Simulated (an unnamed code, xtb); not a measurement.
One start relaxed at several levels (xtb for GFN2-xTB, else the unnamed code in def2-TZVP; the unnamed code runs restricted): C3H10Al2 (intended: SMILES C[CH2][AlH][CH2][AlH2]), torsions set: C1-C2-Al3-C4 = -60 deg, C2-Al3-C4-Al5 = -120 deg, H6-C1-C2-Al3 = 120 deg.

```xyz
15

C      0.4448     1.3491     2.0298
C     -0.0766     1.6844     0.6396
Al    -0.9418     0.0977    -0.2161
C      0.1176    -1.5573    -0.5258
Al     0.1492    -1.9629    -2.4744
H      1.5425     1.5119     2.0797
H      0.2336     0.2831     2.2575
H     -0.0573     1.9812     2.7930
H      0.7639     2.0199    -0.0036
H     -0.8257     2.5011     0.7091
H     -2.4803     0.1544    -0.6372
H      1.1540    -1.4082    -0.1596
H     -0.3505    -2.4022     0.0198
H      0.9330    -3.2479    -3.0066
H     -0.6061    -1.0043    -3.5049
```
Charge 0, spin multiplicity 1.

Bonds are judged by distance (1.2 times the sum of covalent radii, 1.32 for bridging hydrogen, 1.5 where pieces are held stiffly; atoms across a flat four-ring of two O, N, S or halogen bridges, and doubly bridged s-block atoms, are not joined).

```tsv
level	first stationary point	lowering from it (kcal/mol)	final structure	point group	Al–C bonds (Å)	C–C bonds (Å)	Al–H bonds (Å)	lowest mode (cm⁻¹)	rough cost (core-s, shared machine)
GFN2-xTB	very flat minimum (lowest mode 19 cm⁻¹; its symmetry is not resolved)	0.0	formed Al–Al (bonds: 1 Al–Al, 3 Al–C, 3 Al–H, 1 C–C, 7 C–H)	C1	1.996 to 2.009	1.543	1.556 to 1.662	19	-
PBE	minimum	0.0	same bonds	C1	1.944 to 1.975	1.537	1.599 to 1.604	28	800
PBE0	minimum	0.0	same bonds	C1	[?]	[?]	[?]	28	2000
```

Task: Estimate the withheld PBE0 entries.

Result: 
- PBE0, Al–C bonds (Å): 1.933 to 1.963
- PBE0, C–C bonds (Å): 1.528
- PBE0, Al–H bonds (Å): 1.590 to 1.595

GFN2-xTB: Another start of this set ends 0.51 kcal/mol lower at this level (same bonds; that end against this one: another conformation, C–Al–C–C torsions 170° against 32°; C1).
